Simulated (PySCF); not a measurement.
## Frontier levels across methods

Species: C4H7BO.
SMILES with atom numbers: `[CH:1]#[C:2][B:3]([CH3:4])[O:5][CH3:6]` (hydrogens: H7 on C1; H8, H9, H10 on C4; H11, H12, H13 on C6)

Structure used (PBE0-D3(BJ)/def2-SVP), in Å, numbered top down from 1:
```
atom  x, y, z in Å
C1     0.3356    2.4401    0.2733
C2    -0.0899    1.3119    0.1022
B3    -0.6795   -0.1041   -0.1149
C4    -2.2297   -0.3154   -0.2285
O5     0.1317   -1.1808   -0.2042
C6     1.5324   -1.1475   -0.1062
H7     0.7096    3.4371    0.4240
H8    -2.4941   -1.3675   -0.4054
H9    -2.6484    0.3040   -1.0387
H10   -2.7250    0.0261    0.6963
H11    1.9116   -0.1246    0.0469
H12    1.9687   -1.5600   -1.0289
H13    1.8500   -1.7798    0.7370
```

Basis pcSseg-1 throughout (PySCF), one geometry. Isolated species at its PBE0-D3(BJ)/def2-SVP geometry (one conformer only).

How do the orbital energies, the gap and the dipole change with the method?

```json
{"method": "BLYP", "kind": "GGA", "HOMO (eV)": "-6.61", "LUMO (eV)": "-1.59", "gap (eV)": "5.02", "μ (D)": "1.48", "SCF cycles": "16"}
{"method": "B97-D", "kind": "GGA", "HOMO (eV)": "-6.73", "LUMO (eV)": "-1.62", "gap (eV)": "5.11", "μ (D)": "1.46", "SCF cycles": "15"}
{"method": "OPBE", "kind": "GGA", "HOMO (eV)": "-6.75", "LUMO (eV)": "-1.65", "gap (eV)": "5.10", "μ (D)": "1.41", "SCF cycles": "16"}
{"method": "KT3", "kind": "GGA", "HOMO (eV)": "-6.79", "LUMO (eV)": "-1.71", "gap (eV)": "5.08", "μ (D)": "1.42", "SCF cycles": "15"}
{"method": "PBE", "kind": "GGA", "HOMO (eV)": "-6.79", "LUMO (eV)": "-1.76", "gap (eV)": "5.03", "μ (D)": "1.46", "SCF cycles": "16"}
{"method": "KT2", "kind": "GGA", "HOMO (eV)": "-6.81", "LUMO (eV)": "-1.77", "gap (eV)": "5.03", "μ (D)": "1.45", "SCF cycles": "16"}
{"method": "BP86", "kind": "GGA", "HOMO (eV)": "-6.89", "LUMO (eV)": "-1.84", "gap (eV)": "5.05", "μ (D)": "1.47", "SCF cycles": "15"}
{"method": "LDA", "kind": "LDA", "HOMO (eV)": "-6.97", "LUMO (eV)": "-2.00", "gap (eV)": "4.98", "μ (D)": "1.49", "SCF cycles": "15"}
{"method": "B97-2", "kind": "global hybrid", "HOMO (eV)": "-7.79", "LUMO (eV)": "-0.85", "gap (eV)": "6.94", "μ (D)": "1.52", "SCF cycles": "14"}
{"method": "B3LYP", "kind": "global hybrid", "HOMO (eV)": "-7.79", "LUMO (eV)": "-1.02", "gap (eV)": "6.78", "μ (D)": "1.54", "SCF cycles": "14"}
{"method": "PBE0", "kind": "global hybrid", "HOMO (eV)": "-8.06", "LUMO (eV)": "-0.83", "gap (eV)": "7.23", "μ (D)": "1.53", "SCF cycles": "14"}
{"method": "mPW1PW91", "kind": "global hybrid", "HOMO (eV)": "-8.08", "LUMO (eV)": "-0.84", "gap (eV)": "7.25", "μ (D)": "1.54", "SCF cycles": "14"}
{"method": "BHandHLYP", "kind": "global hybrid", "HOMO (eV)": "-9.15", "LUMO (eV)": "0.26", "gap (eV)": "9.40", "μ (D)": "1.62", "SCF cycles": "13"}
{"method": "CAM-B3LYP", "kind": "range-separated hybrid", "HOMO (eV)": "-9.42", "LUMO (eV)": "0.34", "gap (eV)": "9.76", "μ (D)": "1.58", "SCF cycles": "13"}
{"method": "wB97X-D", "kind": "range-separated hybrid", "HOMO (eV)": "-9.96", "LUMO (eV)": "1.00", "gap (eV)": "10.96", "μ (D)": "1.57", "SCF cycles": "13"}
{"method": "HF", "kind": "Hartree–Fock", "HOMO (eV)": "-10.83", "LUMO (eV)": "2.91", "gap (eV)": "13.74", "μ (D)": "1.72", "SCF cycles": "12"}
{"method": "LC-wPBE", "kind": "range-separated hybrid", "HOMO (eV)": "-10.89", "LUMO (eV)": "1.47", "gap (eV)": "12.36", "μ (D)": "1.59", "SCF cycles": "13"}
```

The HOMO spans 4.28 eV, from BLYP down to LC-wPBE, and the gap runs from 4.98 eV (LDA) to 13.74 eV (HF). Over the methods BLYP (0 %), B97-D (0 %), OPBE (0 %), KT3 (0 %), PBE (0 %), KT2 (0 %), BP86 (0 %), LDA (0 %), B97-2 (21 %), B3LYP (20 %), PBE0 (25 %), mPW1PW91 (25 %), BHandHLYP (50 %), HF (100 %), a straight line through the gap against the share of exact exchange rises by 0.87 eV for each 10 % (correlation coefficient 1.000). The dipole ranges from 1.41 D (OPBE) to 1.72 D (HF). This basis has no diffuse functions.

Timing: 17 timed runs behind this (inputs of 13 atoms) needed 5.3 to 20 s of wall time each (median 14 s), on one thread of Arm Neoverse V1. For example: HF/pcSseg-1 NMR shielding, 5.3 s; PBE0/pcSseg-1 NMR shielding, 11 s; wB97X-D/pcSseg-1 NMR shielding, 14 s; B97-D/pcSseg-1 NMR shielding, 17 s; KT2/pcSseg-1 NMR shielding, 17 s; LC-wPBE/pcSseg-1 NMR shielding, 20 s. The times give a sense of scale, and aren't a controlled comparison. The hosts were shared with other jobs.
